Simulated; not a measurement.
These are the eigenvalues of the occupied orbitals of an atom or ion with whole-number occupations (eV). Calculated with a radial shooting solver on a logarithmic mesh with Libxc functionals: Dirac Kohn-Sham, Slater X-alpha with alpha = 0.97, spin-unpolarised, spherical densities, finite nucleus; Fermi nuclear charge, rms radius of each element as measured or else 0.836 A^(1/3) + 0.57 fm.

| orbital | eigenvalue |
|---|---|
| 1s1/2 | -98746.86 |
| 2s1/2 | -18059.79 |
| 2p1/2 | -17413.41 |
| 2p3/2 | -14637.86 |
| 3s1/2 | -4474.559 |
| 3p1/2 | -4174.408 |
| 3p3/2 | -3544.549 |
| 3d3/2 | -3048.063 |
| 3d5/2 | -2915.500 |
| 4s1/2 | -1102.353 |
| 4p1/2 | -968.2568 |
| 4p3/2 | -808.9428 |
| 4d3/2 | -589.1531 |
| 4d5/2 | -559.2224 |
| 4f5/2 | -270.8259 |
| 4f7/2 | -263.4707 |
| 5s1/2 | -242.4839 |
| 5p1/2 | -193.0996 |
| 5p3/2 | -159.0733 |
| 5d3/2 | -87.1466 |
| 5d5/2 | -82.3878 |
| 6s1/2 | -54.6096 |
| 6p1/2 | -41.3470 |
| 6p3/2 | -35.9799 |

Which element is it, and in what charge state? The configuration may be excited. Open shells, if any, fill j = l - 1/2 first.

Answer. Z = 86, radon, charge +3: Rn3+ in [Hg] 6p3. The list shows which subshells hold electrons but not how many an open one holds; the 1s level, -3628.9 hartree, gives Z - s = 85.2 by -(Z - s)^2/2, which with screening and relativity narrows Z to a few neighbours, and the depths of the outer levels then fix element, charge and occupations together.

The calculation behind this needed 0.21 s on one thread (processor not recorded).
